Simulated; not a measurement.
A nudged elastic band was laid between two geometries of CH$_{7}$N$_{3}$Si (12 atoms, charge 0, multiplicity 1).

Theory: RKS PBE-D4/STO-3G.

```json
{"movable images": "7", "climbing image": "yes", "spring": "5.0 eV/Å²", "optimiser": "quadratic models (default)", "start path": "IDPP", "force threshold": "0.05 eV/Å", "iteration limit": "60", "end points": "relaxed"}
```

First end point:

```xyz
12
Properties=species:S:1:pos:R:3
N -1.517 -0.707 0.541
C -0.194 -0.813 0.483
N 0.474 -2.008 0.982
Si 0.769 0.523 -0.463
N -0.687 1.495 -0.898
H -1.658 0.240 -0.033
H 1.330 -1.744 1.553
H -0.192 -2.503 1.646
H 1.455 0.054 -1.664
H 1.686 1.304 0.362
H -0.771 1.617 -1.945
H -0.616 2.485 -0.532
```

Last end point:

```xyz
12
Properties=species:S:1:pos:R:3
N -1.516 -0.704 0.546
C -0.189 -0.767 0.553
N 0.496 -1.766 1.365
Si 0.776 0.604 -0.336
N -0.688 1.480 -0.923
H -1.660 0.227 -0.053
H 1.284 -2.216 0.812
H -0.198 -2.538 1.587
H 1.595 0.140 -1.453
H 1.569 1.465 0.537
H -0.713 1.527 -1.979
H -0.678 2.494 -0.623
```

Question: Which bonds break or form, and what moves?

Answer: No bond is made or broken. The height of N3 over the plane of its neighbours goes from 0.41 to -0.41 Å. The two ends are copies of one structure, up to a mirror image or an exchange of like atoms. The height can change sign by an inversion or by a turn that exchanges like atoms.

Question: What energy profile does the band end with?

Answer: The forces met the threshold. The highest image is number 4 of 0 to 8, 13.5 kJ/mol above the ends, which have the same energy within 2 meV. A vibrational analysis at the climbing image gives one clearly imaginary mode, 526i cm⁻¹: a first-order saddle point. Limits of this set-up: minimal basis.

```
image  path coordinate (Å)  energy (kJ/mol)  height of N3 over the plane of its neighbours (Å)
    0                 0.00              0.0                                               0.41
    1                 0.18              0.2                                               0.40
    2                 0.37              2.1                                               0.35
    3                 0.55              8.8                                               0.19
    4                 0.73             13.5                                               0.00
    5                 0.92              8.8                                              -0.19
    6                 1.10              2.0                                              -0.35
    7                 1.29              0.2                                              -0.40
    8                 1.48              0.0                                              -0.41
```

Question: What is the geometry of the highest image?

Answer: 
```xyz
12
Properties=species:S:1:pos:R:3
N -1.573 -0.701 0.525
C -0.242 -0.783 0.522
N 0.415 -1.847 1.183
Si 0.750 0.556 -0.388
N -0.680 1.498 -0.949
H -1.707 0.226 -0.070
H 1.451 -1.944 1.203
H -0.144 -2.574 1.679
H 1.531 0.065 -1.520
H 1.599 1.372 0.477
H -0.696 1.575 -2.004
H -0.627 2.503 -0.624
```

Question: What are the harmonic wavenumbers there?

Answer: 526i, 55, 231, 237, 345, 350, 476, 520, 607, 625, 655, 746, 823, 911, 1058, 1071, 1109, 1137, 1296, 1564, 1641, 1711, 1790, 2550, 2601, 3026, 3477, 3627, 3658, 3845 cm⁻¹.

Run time: 2 min on 1 thread of Intel(R) Xeon(R) Processor @ 2.70GHz, with other jobs on the host, peak memory 0.11 GiB.
